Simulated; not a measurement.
Values are calculated unless marked as measured or tabulated.
Mean orbital radii <r> (bohr) of the radium ion Ra44+, [Kr] 4d8, at several levels of relativity; Dirac values are averaged over j with weights 2j + 1. Spin-unpolarised spherical Kohn-Sham, PBE, point nucleus unless stated (finite: rms radius 5.7211 fm), a radial shooting solver on a logarithmic mesh with Libxc functionals. A level marked "c x" has the speed of light scaled by that factor and shares open shells by 2j + 1; other Dirac levels either fill j = l - 1/2 first or share by 2j + 1.

shell  non-rel.  scalar-rel.  Dirac, 2j+1 shares  Dirac, c x 1.25  change of magnitude, last against first (%)
1s      0.01719      0.01455             0.01455          0.01558                                        -9.35
2s      0.07207      0.06116             0.06041          0.06489                                        -9.96
2p      0.06081      0.05639             0.05566          0.05760                                        -5.28
3s       0.1782       0.1567              0.1560           0.1646                                        -7.63
3p       0.1691       0.1595              0.1581           0.1623                                        -4.04
3d       0.1468       0.1446              0.1446           0.1453                                        -1.01
4s       0.3554       0.3210              0.3206           0.3342                                        -5.97
4p       0.3515       0.3363              0.3344           0.3409                                        -3.03
4d       0.3396       0.3363              0.3362           0.3373                                        -0.67

Cost: 4 timed runs behind this took 0.07 to 0.11 s of wall time each, on one thread of Arm Neoverse V2. The hosts were shared with other jobs.
